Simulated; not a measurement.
Consider the ligand exchange at a Ga–C bond: `BN[CH2][GaH2]` + H₂S → `[SH][GaH2]` + `BNC`.

Calculated with an electronic-structure code (gas phase, PBE0-D4/def2-TZVP geometries, no zero-point term in ΔE). CBS: MP2 limit from def2 TZ/QZ plus the TZ coupled-cluster correction, frozen cores. This one scheme is used for every species. DFT in def2-TZVPP. For Ga outer-core shells are correlated without core-valence functions, which leaves a few kJ/mol of doubt a bond. Scalar relativity is left out up to krypton. Each species was taken in one conformer, which may not be the lowest.

| level | ΔE (kJ/mol) |
| --- | --- |
| LDA (SPW92) | -127.3 |
| revPBE-D4 | -125.8 |
| BLYP | -131.2 |
| HF/CBS(def2) | -143.6 |

(1) What does CCSD(T)/CBS give? (Estimate.)

(2) What do rigid-rotor, harmonic-oscillator terms from PBE0-D4/def2-TZVP frequencies (298.15 K, 1 bar) make of the CCSD(T)/CBS value? (Estimate.)

Largest T1 diagnostic among the species: 0.013.

Answers

(1) The program gave: -127.9 kJ/mol. The listed levels differ from it by 0.6, 2.1, -3.3, -15.7 kJ/mol.

(2) The program gave: ΔZPE = +13.8 kJ/mol, ΔH = -117.1 kJ/mol, ΔS = 1 J/(mol·K), ΔG = -117.5 kJ/mol.

In def2-TZVPP, CCSD(T) changes the Hartree–Fock value by +16.3 kJ/mol (the triples alone add +0.6 kJ/mol) and MP2 changes it by +14.4 kJ/mol. From BLYP to BHLYP (50 % exact exchange), in def2-TZVPP and without D4, ΔE moves by −6.4 kJ/mol.

CCSD(T)/CBS has its own doubt, a few kJ/mol and more with outer-core shells, so smaller differences from it don't rank the levels.

Wall-clock times of runs on species here (3 to 11 atoms): revPBE-D4/def2-TZVPP single point (4 runs), 0.15 to 2.3 s each; PBE0-D4/def2-TZVPP single point (4 runs), 0.25 to 3.1 s each; PBE0-D4/def2-TZVP relaxation (4 runs), 0.6 to 43 s each; PBE0-D4/def2-TZVP vibrational analysis (4 runs), 2.9 s to 2.3 min each. They ran on 2 to 4 threads of Arm Neoverse V2 (where recorded). Some hosts were shared with other jobs. The program was a development build.
